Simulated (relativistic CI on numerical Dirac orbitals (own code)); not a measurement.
**Level scheme of Fr LXXVIII**

Computed by Dirac-Coulomb-Breit CI, separate exchange-only KLI orbitals for each configuration, model QED (radiative potential, 1s self-energy scaled to tabulated hydrogen-like ionisation energies), unscaled Slater integrals (own radial code, finite nucleus).

Configuration list (outside the closed core 1s2): 2s²2p⁶, 2s²2p⁵3s, 2s²2p⁵3p, 2s²2p⁵3d, 2s2p⁶3s, 2s2p⁶3p, 2s2p⁶3d, 2s²2p⁵4s, 2s²2p⁵4p, 2s²2p⁵4d, 2s²2p⁵4f, 2s²2p⁴3s², 2s²2p⁴3s3p, 2s²2p⁵5s, 2s²2p⁴3s3d, 2s²2p⁵5p, 2s²2p⁴3p², 2s²2p⁵5d, 2s²2p⁵5f, 2s²2p⁵5g, 2s2p⁶4s, 2s2p⁶4p, 2s²2p⁴3p3d, 2s2p⁶4d, 2s2p⁶4f, 2s2p⁵3s², 2s²2p⁴3d², 2s2p⁵3s3p, 2s2p⁵3s3d, 2s2p⁵3p², 2s2p⁶5s, 2s2p⁵3p3d, 2s2p⁶5p, 2s2p⁶5d, 2s2p⁶5f, 2s2p⁶5g. Levels of other configurations are missing.

```csv
No.,Configuration,Term,J,E (Ry),%,Next component (%),Landé g,Lifetime (s)
1,2s²2p⁶,¹S,0,0.00,100,,,
2,2s²2p⁵3s,³P°,2,847.18,100,,1.456,5.09e-11
3,2s²2p⁵3s,¹P°,1,847.98,66,34 ³P°,1.113,2.83e-15
4,2s²2p⁵3p,³P,1,861.51,50,31 ³S,1.456,4.31e-12
5,2s²2p⁵3p,³D,2,861.57,50,33 ¹D,1.122,3.88e-13
6,2s²2p⁵3p,³D,3,922.27,100,,1.299,1.24e-13
7,2s²2p⁵3p,¹P,1,922.33,56,36 ³S,1.291,1.27e-13
8,2s²2p⁵3p,³P,2,923.50,67,33 ¹D,1.299,9.14e-14
9,2s²2p⁵3p,¹S,0,928.82,64,36 ³P,,9.61e-14
10,2s²2p⁵3d,³P°,0,936.68,100,,,1.76e-13
11,2s²2p⁵3d,³F°,3,937.43,54,40 ¹F°,1.032,1.71e-13
12,2s²2p⁵3d,³P°,1,937.56,61,35 ³D°,1.095,3.46e-15
13,2s²2p⁵3d,³D°,2,938.29,54,19 ¹D°,1.038,1.65e-13
14,2s²2p⁵3d,³F°,4,950.60,100,,1.220,2.61e-12
15,2s²2p⁵3d,¹D°,2,951.31,48,42 ³P°,1.184,1.13e-12
16,2s²2p⁵3d,³D°,3,952.19,71,27 ¹F°,1.210,2.43e-12
17,2s²2p⁵3d,¹P°,1,954.70,63,22 ³P°,1.042,1.81e-16
18,2s²2p⁵3s,³P°,0,1065.81,100,,,3.47e-12
19,2s²2p⁵3s,³P°,1,1066.06,66,34 ¹P°,1.283,1.09e-14
20,2s²2p⁵3p,³D,1,1079.54,74,22 ¹P,0.616,3.12e-12
21,2s²2p⁵3p,³P,0,1084.31,64,36 ¹S,,8.77e-13
22,2s2p⁶3s,³S,1,1112.03,99,,1.948,9.06e-15
23,2s2p⁶3s,¹S,0,1115.52,100,,,9.65e-15
24,2s2p⁶3p,³P°,1,1126.61,67,33 ¹P°,1.284,8.99e-16
25,2s2p⁶3p,³P°,0,1126.71,100,,,9.18e-15
26,2s²2p⁵3p,³D,2,1141.28,50,33 ¹D,1.133,8.65e-14
27,2s²2p⁵3p,³P,1,1141.38,50,29 ³S,1.493,1.07e-13
28,2s²2p⁵3d,³F°,2,1156.13,75,20 ¹D°,0.733,1.60e-13
29,2s²2p⁵3d,³D°,1,1158.11,49,34 ¹P°,0.826,2.90e-16
30,2s²2p⁵3d,³P°,2,1169.94,47,36 ³D°,1.278,7.72e-13
```

Energies count from the lowest computed level; ° marks odd parity; lifetimes are radiative, by E1, M1, E2, M2 decay to levels of this space only.

The mean weight of the leading LS term, summed over parents, in these 30 levels is 71 %, and that of the leading jj configuration (from the same eigenvectors) 100 %, so jj coupling describes them better and the LS labels are nominal.

At this charge energies of transitions that change n are usually good to better than 1 %, and those within a shell (Δn = 0) to a few per cent.

LS names give the leading component of a level, which can be under half, so a name can repeat, a term be missing and a line seem to break the LS rules.

Run time: the calculation behind this took 1.7 s (wall time) on one thread (processor not recorded).
